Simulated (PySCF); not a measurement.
Molecule: Methyl(difluoro)silyl chloride, CH3ClF2Si.

Bonds (- single, = double, # triple, : aromatic): C1-Si2 1.836 Å, Si2-F3 1.609 Å, Si2-F4 1.609 Å, Si2-Cl5 2.040 Å. C1 carries H6, H7, H8.

Spin–spin couplings on one PBE0-D3(BJ)/def2-SVP geometry, PySCF, gas phase, non-relativistic, equivalent pairs averaged; isotopes ²⁹Si, ¹⁹F, ¹³C, ¹H; basis pcJ-1.

How do the couplings (Hz) change with the functional? Times are CPU seconds on shared hosts with different chips, so compare them loosely.

Results:


```
functional  functions  ¹J(Si2,F3)  ¹J(C1,H6)  ¹J(C1,Si2)  ²J(H6,H7)  ²J(C1,F3)  ²J(Si2,H6)  ²J(F3,F4)  core-s
        HF        173       197.1      157.4      -154.2      -31.2       29.6        24.2       17.8      17
       LDA        173       533.7      104.1       -71.3       -9.4        4.8         4.4     -163.0     9.8
       PBE        173       520.8      123.1       -86.1      -13.6        8.6         6.1     -147.9      19
       KT2        173       512.4      130.1       -74.2      -18.6        4.2         7.9     -145.5      20
     B3LYP        173       464.6      134.4      -101.8      -15.4       12.8         7.8     -112.3      42
      PBE0        173       441.9      126.2       -97.7      -15.9       13.0         8.9     -101.0      28
     B97-2        173       434.0      120.7      -105.6      -13.4       13.0         7.0     -109.1      28
 BHandHLYP        173       368.6      143.3      -118.5      -19.0       18.9        11.4      -60.9      31
 CAM-B3LYP        173       435.4      131.6      -103.9      -15.8       14.0         8.9     -102.5      38
```

Hardware for the timed runs behind this: one thread of Arm Neoverse V2 (where recorded). Some machines were shared with other jobs.
